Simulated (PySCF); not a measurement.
Geometry (Å), atoms numbered from 1 in this order:
```xyz
21

C    -1.794    1.177    1.621
C    -1.411   -0.124    0.933
C    -0.853    0.072   -0.444
N    -0.679    1.237   -0.886
C    -0.515   -1.200   -1.197
C     0.980   -1.301   -1.482
S     1.971   -1.499    0.045
Si    2.536    0.515    0.530
H    -2.198    0.977    2.611
H    -2.540    1.703    1.032
H    -0.928    1.825    1.715
H    -0.660   -0.663    1.521
H    -2.283   -0.780    0.855
H    -0.305    1.292   -1.832
H    -0.829   -2.076   -0.628
H    -1.046   -1.198   -2.155
H     1.191   -2.189   -2.078
H     1.346   -0.422   -2.012
H     1.479    1.173    1.281
H     3.744    0.324    1.315
H     2.787    1.175   -0.746
```

[PySCF: geometry: GFN2-xTB; GIAO PBE0/pcSseg-1 shieldings; single conformer; averaged over atoms made equivalent by symmetry, fast rotation or ring inversion; gas phase; no relativistic terms]

Scale: TMS for 13C (186.93 ppm) and 1H (31.72 ppm) and 29Si (349.16 ppm); 15N (267.73 ppm) against NH3; CS2 for 33S (503.73 ppm) (reference shieldings calculated alike).

```
      atoms  nucleus  count  δ (ppm)
        H14       1H      1        ?
         C2      13C      1     42.0
    H12/H13       1H      2     2.56
    H17/H18       1H      2        ?
         C3      13C      1    189.6
H19/H20/H21       1H      3     4.51
         C1      13C      1        ?
    H15/H16       1H      2     2.26
         N4      15N      1        ?
        Si8     29Si      1    -41.6
         C6      13C      1     39.5
         S7      33S      1     -184
 H9/H10/H11       1H      3     1.18
         C5      13C      1     44.5
```

Fill in the missing shifts.

Answers


- C1: 13.0 ppm, carbon bonded to C, 3 H
- H14: 10.21 ppm, hydrogen on a nitrogen bonded to C
- H17/H18: 2.68 ppm, hydrogen on a carbon bonded to C, S
- N4: 335.2 ppm, nitrogen bonded to C, H

OH/NH shifts are gas-phase values; hydrogen bonding in solution moves them, usually downfield. Shifts are as computed. Against solution values, carbons near 30 ppm lie about +3 ppm off and those near 130 ppm about +5 ppm. Of 1211 compounds with measured shifts, 218 miss one by over three times the rms of a fit or turn the order of signals round; such compounds aren't used in these exercises. Experimental scales use liquid or dissolved standards, which lie at an offset from isolated NH3 (liquid NH3: subtract about 20 ppm). Unscaled 15N shifts of sp2 nitrogen come out 20 to 40 ppm too high even then.

The PBE0/pcSseg-1 NMR shielding run behind this (21 atoms in its input) took 41 s of wall time on one thread of Intel Xeon Platinum 8488C, with a peak memory of 0.97 GiB. The host was shared with other jobs.
